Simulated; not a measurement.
The gradient vanishes at this geometry of AlBCl2.

```xyz
4

Al     0.0000     0.0000    -1.7712
B      0.0000     0.0000     1.4859
Cl     1.5533     0.0000     0.1426
Cl    -1.5533     0.0000     0.1426
```
Charge 0, spin multiplicity 1.

Task: Minimum or saddle, according to PBE-D3(BJ)/def2-TZVP, restricted as run?

Result: First-order saddle, 63i cm⁻¹. Vibrational wavenumbers (cm⁻¹): 63i, 85, 193, 302, 359, 449. The lowest imaginary mode moves mainly B2. Stepping along it and relaxing lowers the energy by 0.009 eV: the network is kept, and the end is three-dimensional, 4 bonds (1 Al with 2 neighbours, 1 B with 2 neighbours, 2 Cl with 2 neighbours) (that point against this one: another conformation, Al–Cl–B–Cl torsions 20° against 0°), and the point group is then Cs (minimum). The finite-difference Hessian keeps the D3 coordination weights fixed. Another start of this set ends 1.41 eV lower than the final point ([Al][B](Cl)Cl; C2v). At the end point: The multiplicity was held at 1; other spin states were not compared, and one may lie lower.
